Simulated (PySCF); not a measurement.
Compound: C2H8BN.
SMILES: `BN(C)C`

Linear response at wB97X-D/def2-SVPD (PySCF, frozen core in the response, non-relativistic). Geometry: PBE0-D3(BJ)/def2-SVP; no solvent, vibrations or thermal averaging.

Static isotropic polarisability: 50.78 au (7.52 Å³), principal values 40.7, 52.0, 59.6 au.

(1) What is the polarisability at 1064 nm and at the sodium D line?

(2) What is the isotropic C6 coefficient between two such molecules, C6 = (3/π)∫α(iω)² dω?

(3) Which effective excitation energy ω̄ makes London's formula C6 = (3/4)α²ω̄ exact here?

(4) What three-body coefficient follows from the one-pole estimate C9 = (3/4)·α·C6?

(5) What n − 1 at the D line would an ideal gas of it have at 273.15 K and 1 atm (2.6868 × 10¹⁹ cm⁻³), by n − 1 = 2π·N·α′?

(6) How anisotropic is the static polarisability, by Δα² = ½[(α1 − α2)² + (α2 − α3)² + (α3 − α1)²]?

(7) How many electrons N does the Slater–Kirkwood formula C6 = (3/4)·√N·α^(3/2) need to give this C6?

(8) The lowest 10 singlets have (eV, f): 7.11, 0.288; 7.22, 0.006; 7.26, 0.000; 8.54, 0.000; 8.54, 0.055; 8.84, 0.079; 8.88, 0.001; 9.07, 0.016; 9.24, 0.014; 9.48, 0.000. What share of the static polarisability do they carry in the sum over states α = Σ f/ω²?

(9) What molar refraction at the D line follows from R = (4π/3)·N_A·α′, with α′ the polarisability volume?

Results:

(1) 51.20 au at 1064 nm (+0.8 %), 52.21 au at 589.3 nm (+2.8 %). The rise at 589.3 nm is 3.37 times that at 1064 nm; a pure ω² law gives 3.26. The lowest singlet lies at 174 nm, shorter than both wavelengths.

(2) 1065 au (Eh·bohr⁶) by a ten-point quadrature over imaginary frequencies, which is 636 eV·Å⁶ or 61.4 J·nm⁶/mol.

(3) ω̄ = 4·C6/(3α²) = 0.551 Eh = 15.0 eV. A one-pole form α(ω) = α/(1 − ω²/ω̄²) fitted to the 1064 nm value gives 12.8 eV. London's choice of the ionisation energy (9.57 eV, ΔSCF at the same level) gives C6 = 680 au, 36 % too low.

(4) 40600 au. This is an estimate from the two numbers above, not a computed integral.

(5) 13.06 × 10⁻⁴, a formal value whether or not that pressure can be reached.

(6) Δα = 16.4 au, or 0.32 of the isotropic value.

(7) N = (4·C6/3)²/α³ = 15.4; the species has 32 electrons in all.

(8) 5.89 au, 11.6 % of α; the largest term, 4.22 au, is that of the state at 7.11 eV. Their oscillator strengths add up to 0.46. Higher states carry the rest.

(9) α′ = 7.74 Å³ gives R = 19.52 cm³/mol, for isolated, non-vibrating species.

The pairwise dispersion term of wB97X-D wasn't added to the energies; at a given geometry it leaves orbitals and properties as they are.

The TDDFT wB97X-D/def2-SVPD run behind this (12 atoms in its input) took 36 s of wall time on one thread of Intel Xeon at 2.7 GHz, with a peak memory of 0.65 GiB. The host was shared, so the time is rough.
